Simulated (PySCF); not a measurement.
## Ionisation energy of No⁸⁶⁺ by level of theory

No⁸⁶⁺ [Ne] 3s2 3p4 [3p1/2^2 3p3/2^2, M_J = 2] → No⁸⁷⁺ [Ne] 3s2 3p3 [3p1/2^2 3p3/2^1, M_J = 3/2], as a difference of total energies. Calculation: PySCF 2.14, in an even-tempered Gaussian basis (17 s from 38 bohr⁻², ratio 2.4; 15 p from 50 bohr⁻², ratio 2.4; 4 d from 170 bohr⁻², ratio 2.6; 4 f from 250 bohr⁻², ratio 2.6); the two-component X2C-1e Hamiltonian. Correlated levels: 1s2 frozen; the 50 highest virtual spinors dropped. "Screened" scales the spin-orbit matrix elements by Boettger's factors to mimic the two-electron term; Breit and QED terms are absent.

```csv
method,ionisation energy (eV)
GHF (spin-free),13232.5
GMP2 (spin-free),13234.1
GHF (screened spin-orbit),12805.7
GMP2 (screened spin-orbit),12806.5
```

Breit and QED terms and the two-electron picture change are absent.

The spin-free rows relax to the high-spin LS determinant and lack the spin-orbit shift.

The labels give the starting determinants; with spin-orbit coupling the two ends relaxed to ⟨J²⟩ = 6.00, ⟨L²⟩ = 3.48, ⟨S²⟩ = 1.51 and ⟨J²⟩ = 3.75, ⟨L²⟩ = 2.76, ⟨S²⟩ = 1.55.

For comparison: 12800 ± 240 eV (theoretical estimate listed by NIST; NIST Atomic Spectra Database, ionization energies).
